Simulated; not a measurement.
Values are calculated unless marked as measured or tabulated.
Problem. Species: Bk9+. Configuration: [Hg] 5f6 6p2. Code: a radial shooting solver on a logarithmic mesh with Libxc functionals. Model: scalar-relativistic Kohn-Sham, LDA (Slater exchange, VWN5 correlation), spin-polarised, spherical densities, finite nucleus; open shells are filled with parallel spins first (spin-orbit coupling, left out, can overturn this in heavy ions); Fermi nuclear charge, rms radius 5.82 fm (estimated from 0.836 A^(1/3) + 0.57 fm). Some entries of the table are withheld. Estimate them.

| orbital | occ. | eigenvalue (eV) | <r^2> (bohr^2) |
|---|---|---|---|
| 1s up | 1 | -132099.3 | 0.0002250 |
| 1s down | 1 | -132099.2 | 0.0002250 |
| 2s up | 1 | -25326.33 | 0.003336 |
| 2s down | 1 | -25326.20 | 0.003336 |
| 2p up | 3 | -20672.51 | 0.003070 |
| 2p down | 3 | -20672.35 | 0.003070 |
| 3s up | 1 | -6603.382 | 0.02139 |
| 3s down | 1 | -6602.368 | 0.02138 |
| 3p up | 3 | -5327.231 | 0.02342 |
| 3p down | 3 | -5326.172 | 0.02342 |
| 3d up | 5 | -4304.690 | 0.01959 |
| 3d down | 5 | -4303.817 | 0.01958 |
| 4s up | 1 | -1832.086 | 0.09753 |
| 4s down | 1 | -1831.278 | 0.09753 |
| 4p up | 3 | -1415.775 | 0.1155 |
| 4p down | 3 | -1415.003 | 0.1154 |
| 4d up | 5 | -1027.021 | 0.1251 |
| 4d down | 5 | -1026.175 | 0.1250 |
| 4f up | 7 | -626.3460 | 0.1202 |
| 4f down | 7 | -625.2264 | 0.1200 |
| 5s up | 1 | -520.2276 | 0.4024 |
| 5s down | 1 | -516.9731 | 0.4006 |
| 5p up | 3 | -387.2978 | 0.5138 |
| 5p down | 3 | -383.3324 | 0.5107 |
| 5d up | 5 | -255.3165 | 0.6858 |
| 5d down | 5 | -250.6658 | 0.6800 |
| 6s up | 1 | -178.5487 | 1.674 |
| 6s down | 1 | -172.8850 | 1.686 |
| 6p up | 2 | -140.3201 | (1) |
| 6p down | 0 | -135.1253 | (2) |
| 5f up | 6 | -131.7516 | 1.178 |
| 5f down | 0 | -126.3937 | 1.177 |

Solution. 
(1) 6p up <r^2> (bohr^2): 2.248
(2) 6p down <r^2> (bohr^2): 2.293

Cost: the run behind this took 0.33 s (wall time) on one thread (processor not recorded).
